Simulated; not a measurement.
Computed with an electronic-structure code on PBE0-D4/def2-TZVP structures; ΔE is electronic, products minus reactants. CCSD(T)/CBS is the MP2 limit (def2-TZVPP, def2-QZVPP) plus CCSD(T) − MP2 in def2-TZVPP, frozen cores. DFT in def2-TZVPP. Each species was taken in one conformer, which may not be the lowest.

Reaction (formal exchange of groups at a B–S bond): `CBSCN` + `CNCO` → `CBNCO` + `CSCN`

Problem. Is it downhill or uphill in electronic energy at CCSD(T)/CBS, and by how much? (Estimate.)

Solution. The calculation gave: Downhill: ΔE = -0.75 eV.

Problem. What do these levels give: ωB97X-V, PBE0, SCS-MP2/def2-TZVPP, CCSD(T)/def2-TZVPP, MP2/def2-QZVPP, SCS-MP2/def2-QZVPP? (Best estimate.)

Solution. The program gave: ωB97X-V -0.74, PBE0 -0.72, SCS-MP2/def2-TZVPP -0.75, CCSD(T)/def2-TZVPP -0.73, MP2/def2-QZVPP -0.76, SCS-MP2/def2-QZVPP -0.77 eV.

Largest T1 diagnostic among the species: 0.013.

Wall-clock times of runs on species here: PBE0-D4/def2-TZVP vibrational analysis (2 runs), 2.4 to 3.2 min each. They ran on 2 threads of Arm Neoverse V1. Shared hosts; development build.
